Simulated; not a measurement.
Reactions of C7H12O2, SMILES `C=CCCC(=O)OCC`.

Program: an electronic-structure code. Geometries: PBE0-D4/def2-TZVP. ΔE: electronic, gas phase. CBS: MP2 limit from def2 TZ/QZ plus the TZ coupled-cluster correction, frozen cores. This one scheme is used for every species. Functionals use def2-TZVPP. One conformer a species, not always the lowest.

```tsv
reaction	CCSD(T)/CBS(def2) (eV)
`C=CCCC(=O)OCC` + `CCCCl` → `CCOC(=O)CCCCl` + `C=CCC`	-0.03
`C=CCCC(=O)OCC` + `O=CO` → `C=COC=O` + `CCOC(=O)CC`	0.50
`C=CCCC(=O)OCC` + H₂O → `C=CCCO` + `CCOC=O`	?
`C=CCCC(=O)OCC` + acetic acid → `C=COC(C)=O` + `CCOC(=O)CC`	0.38
```

Fill in the missing values. (An estimate is asked.)

The program gave: `C=CCCC(=O)OCC` + H₂O → `C=CCCO` + `CCOC=O`: +0.82 eV.

Largest T1 diagnostic: 0.016, for `O=CO`.

Wall times of runs on species here: PBE0-D4/def2-TZVP vibrational analysis (7 runs), 0.8 s to 3.3 min each. They ran on 2 to 4 threads of AMD EPYC or Arm Neoverse V1 (where recorded). Some shared hosts; development build.
